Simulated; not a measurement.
```yaml
crystal:
  periodic: [false, false, false]
  atoms:
    - {symbol: Al, position_ang: [-0.255615, 1.307570, 0.542047]}
    - {symbol: Cl, position_ang: [-2.063721, 1.694819, 1.524399]}
    - {symbol: Cl, position_ang: [1.177347, 2.822022, 0.349470]}
    - {symbol: N, position_ang: [0.537954, -0.364786, 1.133480]}
    - {symbol: C, position_ang: [1.057479, -0.702359, 2.192238]}
    - {symbol: S, position_ang: [1.713727, -1.128245, 3.528161]}
    - {symbol: Al, position_ang: [0.236370, -1.314271, -0.535075]}
    - {symbol: Cl, position_ang: [-1.219369, -2.804375, -0.323771]}
    - {symbol: Cl, position_ang: [2.032983, -1.737506, -1.523555]}
    - {symbol: N, position_ang: [-0.537833, 0.364632, -1.133594]}
    - {symbol: C, position_ang: [-1.029567, 0.711950, -2.202425]}
    - {symbol: S, position_ang: [-1.649765, 1.150560, -3.551387]}
basis:
  gaussian: {orbitals: def2-TZVP, initial_orbitals: start.molden}
total_charge: 1
magnetization: {spin_polarized: true, initial_magnetization: 1}
hamiltonian: {xc: {name: r2SCAN0}, dispersion: d4}
scf: {omitted_lower_state_checks: [starts]}
output: {orbitals: {seedname: orbitals}}
```

The file start.molden holds the orbitals of an earlier run on this structure, at another level or in another basis.

```sh
$ dft run in.yaml --threads 4 --pin off --events-out ev --progress --plain --max-ram 6963MiB
```

(1) Does this run fit into the memory that it is given?

Results:

(1) No. It has 420 basis functions, and the program plans for 6.85 GiB where 6.79 GiB are given.

Cost: the r2SCAN0-D4/def2-TZVP single point behind this (12 atoms in its input) lasted 7 s of wall time on 4 threads of Arm Neoverse V2. The host was shared, and the program was a development build.
